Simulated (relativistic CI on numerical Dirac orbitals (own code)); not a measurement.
## Electric-dipole lines of Rg LXXVI

These numbers are calculated, not measured: Dirac-Coulomb-Breit CI, orbitals from a KLI potential per configuration, model QED (radiative potential, 1s self-energy scaled to tabulated hydrogen-like ionisation energies up to Z = 110 and extrapolated), unscaled Slater integrals (own radial code, finite nucleus).

Configuration list (outside the closed core [Ar] 3d10): 4s²4p⁶, 4s²4p⁵4d, 4s²4p⁵4f, 4s4p⁶4d, 4s4p⁶4f, 4s²4p⁵5s, 4s²4p⁵5p, 4p⁶4d4f, 4s²4p⁵5d, 4s4p⁶5s, 4s²4p⁵5f, 4s²4p⁵5g, 4s4p⁶5p, 4s²4p⁵6s, 4p⁶4f5s, 4s4p⁶5d, 4s²4p⁵6p, 4s4p⁶5f, 4s4p⁶5g, 4s²4p⁵6d, 4s²4p⁵6f, 4p⁶4d², 4p⁵4d³, 4p⁵4d²4f, 4p⁵4d²5s, 4p⁵4d²5p, 4p⁶4f², 4p⁵4d4f², 4p⁵4f³, 4p⁵4f²5s, 4p⁵4f²5p, 4p⁶4d5s, 4p⁵4d4f5s, 4p⁵4d5s², 4p⁵4d5s5p. Double excitations out of closed p, d and f shells are left out; levels of such configurations are missing from the list, as are those of other unlisted configurations, and high levels can miss mixing partners. These lack a partner that the ground configuration has and come out too high: 4s²4p⁵5d, 4s²4p⁵5f, 4s²4p⁵5g, 4s²4p⁵6s, 4s²4p⁵6p.

```
λ vac (Å)               Lower                Upper   A (s⁻¹)  E lower (eV)  E upper (eV)
   4.6946      4s²4p⁶ ¹S0 [1]   4s²4p⁵5d ¹P°1 [47]  1.01e+14          0.00       2640.98
   4.9705   4s²4p⁵4d ³D°2 [5]    4s²4p⁵5f ³F3 [55]  7.33e+13        304.15       2798.57
   4.9738   4s²4p⁵4d ³F°3 [4]    4s²4p⁵5f ³G4 [53]  9.16e+13        301.30       2794.05
   5.2423   4s²4p⁵4d ³F°4 [6]    4s²4p⁵5f ³G5 [56]  1.01e+14        452.80       2817.86
   5.2449   4s²4p⁵4d ¹D°2 [7]    4s²4p⁵5f ¹F3 [58]  8.37e+13        457.44       2821.31
   5.2458  4s²4p⁵4d ³F°3 [21]   4s²4p⁵5f ³G4 [238]  1.01e+14       1342.48       3705.97
   5.2596   4s²4p⁵4d ³D°3 [8]    4s²4p⁵5f ³F4 [59]  8.96e+13        466.71       2823.99
   5.8146   4s²4p⁵4f ³G3 [26]  4s²4p⁵5g ³H°4 [310]  1.75e+14       1685.46       3817.74
   5.8216   4s²4p⁵4f ³D1 [10]   4s²4p⁵5g ³F°2 [64]  1.46e+14        797.07       2926.80
   5.8327   4s²4p⁵4f ³D2 [12]   4s²4p⁵5g ³F°3 [66]  1.36e+14        807.82       2933.50
   5.8339   4s²4p⁵4f ³G4 [11]   4s²4p⁵5g ³H°5 [65]  1.74e+14        806.17       2931.40
   5.8359   4s²4p⁵4f ³F3 [13]   4s²4p⁵5g ³G°4 [67]  1.55e+14        812.44       2936.94
   5.8400   4s²4p⁵4f ³F2 [27]  4s²4p⁵5g ³G°3 [313]  1.66e+14       1698.40       3821.41
   5.9316   4s²4p⁵4f ³G4 [29]  4s²4p⁵5g ³H°5 [325]  1.77e+14       1739.67       3829.91
   5.9333   4s²4p⁵4f ³D3 [28]  4s²4p⁵5g ³F°4 [322]  1.71e+14       1738.82       3828.44
   5.9411   4s²4p⁵4f ³G5 [14]   4s²4p⁵5g ³H°6 [68]  1.76e+14        852.69       2939.57
   5.9421   4s²4p⁵4f ¹F3 [15]   4s²4p⁵5g ¹G°4 [69]  1.62e+14        858.74       2945.29
   5.9502   4s²4p⁵4f ³F4 [16]   4s²4p⁵5g ³G°5 [71]  1.65e+14        864.95       2948.65
   5.9549   4s²4p⁵4f ¹D2 [17]   4s²4p⁵5g ¹F°3 [70]  1.58e+14        865.38       2947.44
   6.5083      4s²4p⁶ ¹S0 [1]   4s²4p⁵5s ¹P°1 [31]  5.24e+13          0.00       1905.01
   10.234      4s²4p⁶ ¹S0 [1]   4s²4p⁵4d ³D°1 [19]  4.47e+13          0.00       1211.54
   10.956   4s²4p⁵4d ¹D°2 [7]     4s4p⁶4d ¹D2 [25]  1.92e+13        457.44       1589.12
   11.030   4s²4p⁵4d ³F°3 [4]     4s4p⁶4d ³D2 [23]  3.32e+13        301.30       1425.41
   11.047   4s²4p⁵4f ³G4 [11]    4s4p⁶4f ³F°3 [33]  3.10e+13        806.17       1928.49
   11.048   4s²4p⁵4f ³G5 [14]    4s4p⁶4f ³F°4 [34]  2.99e+13        852.69       1974.94
   11.054   4s²4p⁵4d ³F°4 [6]     4s4p⁶4d ³D3 [24]  2.99e+13        452.80       1574.40
   11.076   4s²4p⁵4d ³P°1 [3]     4s4p⁶4d ³D1 [22]  2.08e+13        299.35       1418.73
   24.558   4s²4p⁵4d ³F°3 [4]    4s²4p⁵4f ³G4 [11]  2.05e+12        301.30        806.17
   24.884      4s²4p⁶ ¹S0 [1]    4s²4p⁵4d ¹P°1 [9]  5.73e+12          0.00        498.26
   31.005   4s²4p⁵4d ³F°4 [6]    4s²4p⁵4f ³G5 [14]  1.11e+12        452.80        852.69
```

Terms are leading LS components. Brackets give the number of a level in order of energy, since labels repeat. The list gives strong lines, with weight on those to low levels, without lines whose two gauges differ by over a factor of 2.5, among the lowest 400 of 2891 levels, so that lines to higher ones, which can be the strongest, are missing. Levels whose partners in the same complex of configurations lie outside the list can be far off, and so can their lines. Rates are taken at the computed energies, electric ones in the length gauge.

At this charge energies of transitions that change n are usually good to better than 1 %, and those within a shell (Δn = 0) to a few per cent.

LS names give the leading component of a level, which can be under half, so a name can repeat, a term be missing and a line seem to break the LS rules.

Timing: the run behind this took 7 s of wall time on one thread of Arm Neoverse N1. The host was shared with other jobs, which can slow a run.
